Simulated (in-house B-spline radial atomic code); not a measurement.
## Ionising At IV (At3+) with different functionals

Computed with a B-spline radial code for spherical atoms: four-component Dirac-Coulomb Hamiltonian, Fermi nucleus of rms radius 5.53912 fm, spin-restricted, spherical fractional occupations for the functionals. The ionisation energy is the difference of two self-consistent energies, [Xe] 4f14 5d10 6s2 6p2 → [Xe] 4f14 5d10 6s2 6p1, without Breit or QED terms; ε is the level of the shell that loses the electron (mean over j). The electron is taken from both j subshells in proportion to 2j + 1, so the result is a j average, not the step between ground levels.

Hybrids are left out here: with spherical fractional occupations of an open shell their exact exchange keeps a self-interaction that integer-occupation calculations don't have.

```
           method  rung  ΔSCF (eV)  -ε(6p) (eV)
         LDA VWN5   LDA          ?            ?
 relativistic LDA   LDA      37.80        32.91
         LDA PW92   LDA      37.83        32.94
LDA exchange-only   LDA      36.48        31.60
              PBE   GGA      37.43        32.58
           PBEsol   GGA          ?            ?
             BLYP   GGA      37.43        32.53
             RPBE   GGA      37.29        32.46
             PW91   GGA      37.53        32.67
             BP86   GGA      37.62        32.76
             AM05   GGA      37.47        32.62
             OLYP   GGA      37.20        32.37
```

Task: What does LDA VWN5 give?

Result: ΔSCF 37.84 eV, and -ε(6p) = 32.95 eV.

Task: What does PBEsol give?

Result: ΔSCF 37.50 eV, and -ε(6p) = 32.65 eV.

Task: How do they compare with the NIST value?

Result: NIST lists 39.650 eV (semi-empirical, ground level to ground level). Errors run from -3.17 to -1.81 eV. The correlated functionals all miss on the same side by more than they spread, so the cause is common to them (Breit-QED terms, spin polarisation, the choice among j levels, multiplet and fine-structure energies, or a listed next ion that isn't the cheapest removal here) and closeness doesn't rank the functionals.

Time and hardware: 12 timed runs behind this needed 3.6 to 4.3 s of wall time each (median 3.8 s), on one thread (processor not recorded).
